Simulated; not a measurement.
Consider the ligand exchange at the Si–C bond: `O[SiH2]C(F)Br` + `[SH][GeH3]` → `O[SiH2][S][GeH3]` + `FCBr`.

Gas-phase electronic energies from the program, PBE0-D4/def2-TZVP geometries. CCSD(T)/CBS is the MP2 limit (def2-TZVPP, def2-QZVPP) plus CCSD(T) − MP2 in def2-TZVPP, frozen cores. Functionals use def2-TZVPP. B3LYP here is the variant with VWN-RPA as its local correlation; programs differ in this. For Br, Ge outer-core shells are correlated without core-valence functions, which leaves a few kJ/mol of doubt a bond. Scalar relativity is left out up to krypton. One conformer a species, not always the lowest.

`O[SiH2]C(F)Br`:

Cartesian coordinates in Å:
```
O -0.435 -1.774 -0.354
Si 0.352 -0.386 -0.712
C -0.067 0.976 0.550
F 0.326 0.585 1.806
Br -1.987 1.305 0.558
H -0.312 -2.157 0.515
H -0.090 0.050 -2.053
H 1.829 -0.547 -0.650
H 0.384 1.949 0.340
```

`[SH][GeH3]`:

Cartesian coordinates in Å:
```
S -1.040 -0.015 1.372
Ge 0.274 -0.266 -0.405
H -0.912 1.321 1.413
H 1.688 0.254 -0.103
H -0.309 0.482 -1.613
H 0.298 -1.776 -0.664
```

`O[SiH2][S][GeH3]`:

Cartesian coordinates in Å:
```
O -0.820 2.243 -0.410
Si -1.309 0.723 -0.031
S -0.167 -0.166 1.533
Ge 1.280 -1.287 0.265
H 0.113 2.385 -0.576
H -1.222 -0.175 -1.215
H -2.704 0.867 0.436
H 2.391 -1.759 1.212
H 0.582 -2.480 -0.402
H 1.856 -0.351 -0.812
```

`FCBr`:

```xyz
5

F     0.413    0.503    1.212
C    -0.073    0.155    0.000
Br    0.506   -1.626   -0.484
H    -1.161    0.137    0.031
H     0.315    0.831   -0.759
```

| species | B3LYP energy (Eh) |
| --- | --- |
| `O[SiH2]C(F)Br` | -3079.41903 |
| `[SH][GeH3]` | -2477.69525 |
| `O[SiH2][S][GeH3]` | -2843.75666 |
| `FCBr` | -2713.38900 |

Task: Work out ΔE.

Result: ΔE = (-2843.75666) + (-2713.38900) − (-3079.41903) − (-2477.69525) = -0.03138 Eh = -19.7 kcal/mol. CCSD(T)/CBS gives -20.7 kcal/mol.

Largest T1 diagnostic among the species: 0.012.

From PBE to PBE0 (25 % exact exchange), in def2-TZVPP and without D4, ΔE moves by −0.8 kcal/mol.

Wall times of runs on species here (5 to 10 atoms): PBE0-D4/def2-TZVPP single point (4 runs), 0.85 to 3.6 s each on 2 to 4 threads; MP2/def2-QZVPP single point (4 runs), 5.5 to 23 s each on 2 to 4 threads; PBE0-D4/def2-TZVP relaxation (4 runs), 6.5 to 37 s each on 2 to 4 threads; PBE0-D4/def2-TZVP vibrational analysis (2 runs), 14 to 33 s each on 2 threads; CCSD(T)/def2-TZVPP single point (4 runs), 4.7 s to 4.1 min each on 2 to 4 threads. They ran on AMD EPYC 9R45 or Arm Neoverse V1 (where recorded). Some hosts were shared, so the times are rough. The program was a development build.
